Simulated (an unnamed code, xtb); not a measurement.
One start, two levels: tert-butanol (intended: SMILES CC(C)(C)O), flat 2D drawing taken as the geometry.

```xyz
15

C     -0.7787    -0.8090     1.1176
C     -0.2435     0.0823     0.0309
C      0.2918     0.9736    -1.0558
C      1.0829    -0.6226     0.1062
O     -1.5699     0.7872    -0.0443
H     -1.1654    -1.4529     1.9027
H     -1.7377    -0.2994     1.0632
H      0.1273    -1.3943     1.2676
H      0.6790     1.6184    -1.8418
H     -0.6119     1.5574    -1.2054
H      1.2933     0.5453    -1.0977
H      2.0405    -1.1315     0.1605
H      1.5836    -0.0455    -0.6665
H      0.8159    -1.3240     0.8921
H     -1.8074     1.5150    -0.6292
```
Charge 0, spin multiplicity 1.

With GFN2-xTB (xtb) the first stationary point (minimum of the loosely bound pieces) lies 559.6 kcal/mol below the start; it ends as a complex of C4H8 + H2O (closest contact C2···H7 2.4 Å), SMILES C=C(C)C.O; point group C1.

Q: What does PBE-D3(BJ)/def2-TZVP, restricted (unnamed code) give from the same start?

A: A different structure: the first stationary point (minimum of the loosely bound pieces) lies 498.2 kcal/mol below the start; it ends as a complex of C4H8O + H2 (closest contact H11···H14 2.9 Å), SMILES C=C(O)CC.[H][H]; point group C1.
Bonds (Å): C1–C4 1.534, C1–H6 1.099, C1–H7 1.098, C1–H8 1.099, C2–C3 1.343, C2–C4 1.499, C2–O5 1.374, C3–H9 1.088, C3–H10 1.092, C4–H12 1.099, C4–H14 1.104, O5–H15 0.974, H11–H13 0.754; angles (°): C4–C1–H6 110.8, C4–C1–H7 110.9, C4–C1–H8 110.6, H6–C1–H7 108.0, H6–C1–H8 108.1, H7–C1–H8 108.2, C3–C2–C4 125.1, C3–C2–O5 123.8, C4–C2–O5 111.2, C2–C3–H9 120.3, C2–C3–H10 122.0, H9–C3–H10 117.6, C1–C4–C2 113.1, C1–C4–H12 110.5 (the first ones only); closest contact between the pieces: H11···H14 2.91. The run left the plane of its flat start without a push: numerical noise or an electronic solution of lower symmetry broke it. Distances between the pieces and their soft modes are only loosely converged.
PBE-D3(BJ): Another start of this set ends 32.0 kcal/mol lower at this level (the intended structure, SMILES CC(C)(C)O; Cs). Bonds are judged by distance (1.2 times the sum of covalent radii, 1.32 for bridging hydrogen, 1.5 where pieces are held stiffly; atoms across a flat four-ring of two O, N, S or halogen bridges, and doubly bridged s-block atoms, are not joined).
